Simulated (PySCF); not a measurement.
**Two-component Hartree-Fock for Es⁵⁵⁺ (einsteinium, charge +55)**

Start: [Kr] 4d8; 4d3/2 filled at m_j = -3/2, -1/2, +1/2, +3/2; 4d5/2 filled at m_j = -1/2, +1/2, +3/2, +5/2. Calculated with PySCF 2.14 in an even-tempered Gaussian basis (16 s from 8.9 bohr⁻², ratio 2.8; 14 p from 12 bohr⁻², ratio 2.8; 9 d from 12 bohr⁻², ratio 2.8; 3 f from 48 bohr⁻², ratio 3): generalised Hartree-Fock with the X2C-1e Hamiltonian and a Gaussian nucleus; one run each with spin-orbit coupling (SO) switched off, then screened by Boettger's factors.

| spinor shell | electrons | ε, spin-free (eV) | ε, screened SO (eV) | weight of nominal j (screened SO) | rms radius, screened SO (bohr) |
| --- | --- | --- | --- | --- | --- |
| 1s1/2 | 2 | -142254.8 | -142124.8 | 1.000 | 0.0136 |
| 2s1/2 | 2 | -29911.3 | -29868.3 | 1.000 | 0.0552 |
| 2p1/2 | 2 | -24800.2 | -28955.0 | 1.000 | 0.0459 |
| 2p3/2 | 4 | -24800.2 | -23409.0 | 1.000 | 0.0564 |
| 3s1/2 | 2 | -9915.0 | -9899.9 | 1.000 | 0.140 |
| 3p1/2 | 2 | -8490.3 | -9488.3 | 1.000 | 0.133 |
| 3p3/2 | 4 | -8490.3 | -8141.3 | 1.000 | 0.153 |
| 3d3/2 | 4 | -7374.3 | -7527.6 | 1.000 | 0.131 |
| 3d5/2 | 6 | -7374.3 | -7261.7 | 1.000 | 0.136 |
| 4s1/2 | 2 | -4442.4 | -4436.8 | 1.000 | 0.290 |
| 4p1/2 | 2 | -3924.8 | -4254.7 | 1.000 | 0.288 |
| 4d3/2 | 4 | -3492.4 | -3540.7 | 0.999 | 0.305 |
| 4d5/2 | 4 | -3492.4 | -3455.3 | 0.999 | 0.314 |

(1) Where does 4p3/2 lie, and what is the 4p spin-orbit splitting (screened SO)?

```tsv
quantity	spin-free	screened SO
E (hartree)	-31538.15931	-31683.88722
M_J	4	4
⟨J²⟩	20.000	20.001
⟨L²⟩	12.000	13.640
⟨S²⟩	2.000	2.004
```

Each row is a mean over spinors that exchange with the open shell spreads, by up to 28.758 eV (4p3/2).

Breit and QED terms are absent; they matter most for the inner s and p1/2 levels.

Densities and radii are taken from the X2C orbitals without a picture-change correction, which distorts them close to the nucleus.

Without spin-orbit coupling the j labels of p, d and f shells carry no meaning; the spin-free column gives the mean over the occupied spinors of each nl shell.

Results:

(1) At -3807.2 eV, 447.53 eV above 4p1/2.

Timing: of two timed runs behind this, the shorter needed 11 s of wall time and the longer 22 s, on one thread of Arm Neoverse N1. The hosts were shared with other jobs. Work shared with other runs, such as the integrals, isn't counted.
